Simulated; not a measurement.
Task: Neutral fermium, 100 electrons, occupied as [Rn] 5f12 7s2. Calculated with a radial shooting solver on a logarithmic mesh with Libxc functionals: scalar-relativistic Kohn-Sham, r2SCAN, spin-polarised, spherical densities, finite nucleus; open shells are filled with parallel spins first (spin-orbit coupling, left out, can overturn this in heavy ions); meta-GGA in the generalised Kohn-Sham scheme; Fermi nuclear charge, rms radius 5.89 fm (estimated from 0.836 A^(1/3) + 0.57 fm); hard spherical wall at 2.5 bohr. Some entries of the table are withheld. Estimate them.

| orbital | occ. | eigenvalue (Ry) | r(max) (bohr) |
|---|---|---|---|
| 1s down | 1 | -10485.95 | 0.006917 |
| 1s up | 1 | -10485.95 | 0.006917 |
| 2s down | 1 | -2026.703 | 0.04224 |
| 2s up | 1 | -2026.703 | 0.04224 |
| 2p up | 3 | -1628.297 | 0.03707 |
| 2p down | 3 | -1628.297 | 0.03707 |
| 3s up | 1 | -523.9757 | 0.1203 |
| 3s down | 1 | -523.9468 | 0.1203 |
| 3p up | 3 | -415.1606 | 0.1252 |
| 3p down | 3 | -415.1295 | 0.1252 |
| 3d up | 5 | -332.4038 | 0.1029 |
| 3d down | 5 | -332.3801 | 0.1029 |
| 4s up | 1 | -138.1963 | 0.2669 |
| 4s down | 1 | -138.1835 | 0.2669 |
| 4p up | 3 | -102.6904 | 0.2892 |
| 4p down | 3 | -102.6832 | 0.2892 |
| 4d up | 5 | -71.00318 | 0.2918 |
| 4d down | 5 | -70.99365 | 0.2918 |
| 4f up | 7 | -39.00516 | 0.2501 |
| 4f down | 7 | -38.98228 | 0.2502 |
| 5s up | 1 | -29.66881 | 0.5449 |
| 5s down | 1 | -29.59385 | 0.5445 |
| 5p up | 3 | -18.41152 | 0.6100 |
| 5p down | 3 | -18.30662 | 0.6094 |
| 5d up | 5 | -7.63298 | 0.6809 |
| 5d down | 5 | -7.50943 | 0.6800 |
| 6s up | 1 | -2.29405 | 1.162 |
| 6s down | 1 | -2.19810 | 1.164 |
| 6p up | 3 | 0.45232 | 1.392 |
| 6p down | 3 | 0.52354 | 1.396 |
| 5f up | 7 | 2.06293 | 0.8400 |
| 5f down | 5 | 2.17820 | 0.8409 |
| 6d up | 0 | 3.53274 | 1.634 |
| 6d down | 0 | 3.58584 | 1.638 |
| 7s up | 1 | 5.96941 | 1.902 |
| 7s down | 1 | 6.02076 | 1.904 |
| 6f up | 0 | 7.64273 | 1.839 |
| 6f down | 0 | 7.70126 | 1.841 |
| 7p up | 0 | (1) | 1.980 |
| 7p down | 0 | (2) | 1.981 |

Result: 
(1) 7p up eigenvalue (Ry): 8.88904
(2) 7p down eigenvalue (Ry): 8.94750

Run time: the run behind this needed 0.27 s of wall time on one thread (processor not recorded).
